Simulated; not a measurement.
Program: an electronic-structure code. Geometries: PBE0-D4/def2-TZVP. ΔE: electronic, gas phase. CBS: MP2 limit from def2 TZ/QZ plus the TZ coupled-cluster correction, frozen cores. This one scheme is used for every species. Functionals use def2-TZVPP. B3LYP here is the variant with VWN-RPA as its local correlation; programs differ in this. Each species was taken in one conformer, which may not be the lowest.

`O=CCC(=O)C(F)(F)F` + H₂ → `O=CCC=O` + `FC(F)F`  (hydrogenolysis of a C–C bond)

| level | ΔE (kJ/mol) | difference from CCSD(T)/CBS |
| --- | --- | --- |
| PBE-D4 | -53.7 | 1.3 |
| revPBE-D4 | -48.2 | 6.8 |
| r2SCANh-D4 | -51.3 | 3.7 |
| BHLYP-D4 | -62.1 | -7.1 |
| ωB97M-V | -50.5 | 4.5 |
| BLYP | -71.5 | -16.5 |
| B3LYP | -70.6 | -15.6 |
| r2SCANh | -54.0 | 1.0 |
| CAM-B3LYP | -64.0 | -9.0 |
| CCSD/def2-SVP | -50.1 | 4.9 |
| SCS-MP2/def2-TZVPP | -58.0 | -3.0 |
| CCSD/def2-TZVPP | -60.4 | -5.4 |
| MP2/def2-QZVPP | -53.5 | 1.5 |
| SCS-MP2/def2-QZVPP | -58.6 | -3.6 |
| MP2/CBS(def2) | -53.5 | 1.5 |
| CCSD/CBS(def2) | -60.8 | -5.8 |
| CCSD(T)/CBS | -55.0 | 0 |

Largest T1 diagnostic among the species: 0.016.

The D4 term adds +13.4 kJ/mol with B3LYP and +7.6 kJ/mol with PBE0; it sums over pairs of atoms, weighted by their polarisabilities, and B3LYP, whose exchange is more repulsive, gets the larger term. Leaving LDA and LC-ωPBE aside and taking each functional with its dispersion term where it has one, the values, not all of them listed here, spread over 15.7 kJ/mol, from B2PLYP to revPBE-D4. LDA lies +17.7 kJ/mol from PBE without D4. From r2SCAN to r2SCAN0 (25 % exact exchange), in def2-TZVPP and without D4, ΔE moves by −5.1 kJ/mol.

CCSD(T)/CBS has its own doubt, a few kJ/mol and more with outer-core shells, so smaller differences from it don't rank the levels.

Wall times of runs on species here (2 to 12 atoms): revPBE-D4/def2-TZVPP single point (4 runs), 0.1 to 8.5 s each on 2 to 4 threads, plus one NVIDIA H100 GPU for one of the runs; PBE0-D4/def2-TZVP vibrational analysis (4 runs), 0.15 s to 5.7 min each on 2 to 4 threads, plus one NVIDIA H100 GPU for one of the runs. They ran on AMD EPYC 7R13 or Arm Neoverse V2 (where recorded). Some hosts and some GPUs were shared, so the times are rough. The program was a development build.
